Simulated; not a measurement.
Isolated molecules relaxed with PBE0-D4/def2-TZVP; ΔE leaves out vibrations. CBS: MP2 limit from def2 TZ/QZ plus the TZ coupled-cluster correction, frozen cores. Functionals use def2-TZVPP. For Ge outer-core shells are correlated without core-valence functions, which leaves a few kJ/mol of doubt a bond. Scalar relativity is left out up to krypton. Each species was taken in one conformer, which may not be the lowest.

Consider the redistribution: `[OH][Al]([SiH3])[Cl]` + `[CH3][Ge]([OH])([OH])[Cl]` → `[SiH3][Al]([Cl])[Cl]` + `[CH3][Ge]([OH])([OH])[OH]`.

`[OH][Al]([SiH3])[Cl]`:

```xyz
8

O     0.505    1.462   -1.568
Al    0.829    0.310   -0.378
Si   -1.032   -0.715    0.808
Cl    2.831   -0.186    0.034
H     1.176    1.916   -2.076
H    -1.964   -1.366   -0.153
H    -0.551   -1.741    1.771
H    -1.793    0.320    1.561
```

`[CH3][Ge]([OH])([OH])[Cl]`:

Z-matrix (Å, degrees):
```
C
Ge 1 1.920
H 1 1.089 2 109.8
H 1 1.090 2 109.4 3 -120.3
H 1 1.090 2 108.9 3 120.0
O 2 1.758 1 108.2 3 175.1
O 2 1.767 1 114.1 3 -64.2
Cl 2 2.164 1 111.5 3 54.6
H 6 0.961 2 112.8 1 168.5
H 7 0.960 2 112.1 1 117.7
```

`[SiH3][Al]([Cl])[Cl]`:

```xyz
7

Si   -1.113   -0.227    0.006
Al    1.273    0.250   -0.026
Cl    2.215    1.106    1.632
Cl    2.471   -0.164   -1.689
H    -1.555   -0.836   -1.275
H    -1.422   -1.163    1.121
H    -1.869    1.035    0.231
```

`[CH3][Ge]([OH])([OH])[OH]`:

Z-matrix (Å, degrees):
```
C
Ge 1 1.921
H 1 1.090 2 109.6
H 1 1.090 2 109.6 3 120.0
H 1 1.090 2 109.6 3 -120.0
O 2 1.773 1 111.5 3 -70.9
O 2 1.773 1 111.5 3 169.1
O 2 1.773 1 111.5 3 49.1
H 6 0.961 2 111.1 1 128.6
H 7 0.961 2 111.1 1 128.5
H 8 0.961 2 111.1 1 128.6
```

```csv
level,ΔE (eV)
r2SCAN0,0.18
RPA@PBE/def2-TZVPP,0.16
```

**Question.** What does CCSD(T)/CBS give? (Estimate.)

**Answer.** Computed: +0.15 eV. The listed levels differ from it by 0.03, 0.01 eV.

Largest T1 diagnostic among the species: 0.012.

At CCSD(T), def2-SVP lies −0.04 eV from the extrapolated value and def2-TZVPP +0.01 eV. Leaving LDA and LC-ωPBE aside and taking each functional with its dispersion term where it has one, the values, not all of them listed here, spread over 0.08 eV, from PBE-QIDH to BLYP-D4.

CCSD(T)/CBS has its own doubt, a few kJ/mol and more with outer-core shells, so smaller differences from it don't rank the levels.

Wall-clock times of runs on species here (7 to 11 atoms): BLYP-D4/def2-TZVPP single point (4 runs), 2.3 to 4.5 s each; LC-wPBE/def2-TZVPP single point (2 runs), 2.8 to 2.9 s each; PBE0-D4/def2-TZVPP single point (4 runs), 3.2 to 7 s each; PBE0-D4/def2-TZVP relaxation (4 runs), 24 to 51 s each; CCSD(T)/def2-TZVPP single point (4 runs), 63 s to 5.1 min each; PBE0-D4/def2-TZVP vibrational analysis (4 runs), 1.8 to 3.5 min each. They ran on 2 to 4 threads of AMD EPYC 7R43 or Arm Neoverse V2 (where recorded). Some hosts were shared, so the times are rough. The program was a development build.
